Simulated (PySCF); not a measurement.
# A survey of 19F NMR shifts

PySCF 2.14.0 with density-fitted response routines calculation with σ from GIAO-PBE0/pcSseg-1 and GFN2-xTB structure; no relativistic terms, one averaged value for each set of equivalent atoms, one conformer, in vacuum.

Shieldings were converted by a linear fit to measured shifts: 19F: δ = 146.13 − 0.903σ +14.6 on sp3 carbon (rms 6.0 ppm, 223 shifts, 7.0 ppm with the 5 outliers that the fit left out vs CFCl3, solution or neat liquid). Occasional misses reach two or three times the rms, and more in compound classes unlike the fitted ones.

(1) Give the 19F shifts of `C=Cc1cccc(F)c1`, `C=Cc1ccc(F)cc1`, `FC1=C[C@H]2C=C[C@@H]1C=C2`, `C=CC1=C(F)C=CC1=C`.

(2) Order these by 19F shift, lowest first.
A. C=Cc1cccc(F)c1
B. N#CCC(=O)C(F)(F)F
C. NC(=O)C#CC(F)(F)F
D. COCS[Si@@H]1C[C@H]1F

## Answers

(1) 
```json
{"compound": "C=Cc1cccc(F)c1", "environment": "aryl fluorine", "δ (ppm)": "-112.9"}
{"compound": "C=Cc1ccc(F)cc1", "environment": "aryl fluorine", "δ (ppm)": "-111.9"}
{"compound": "FC1=C[C@H]2C=C[C@@H]1C=C2", "environment": "vinylic fluorine", "δ (ppm)": "-110.6"}
{"compound": "C=CC1=C(F)C=CC1=C", "environment": "vinylic fluorine", "δ (ppm)": "-120.4"}
```

(2) D (-221.5 ppm, fluorine on an sp3 carbon), A (-112.9 ppm, aryl fluorine), B (-71.4 ppm, fluorine of a CF3 group), C (-50.6 ppm, fluorine of a CF3 group).

Timing: 8 timed runs behind this (PBE0/pcSseg-1 NMR shielding; inputs of 11 to 17 atoms) took 24 to 37 s of wall time each (median 29 s), on one thread of various Arm Neoverse and Intel Xeon processors (where recorded). Some hosts were shared with other jobs.
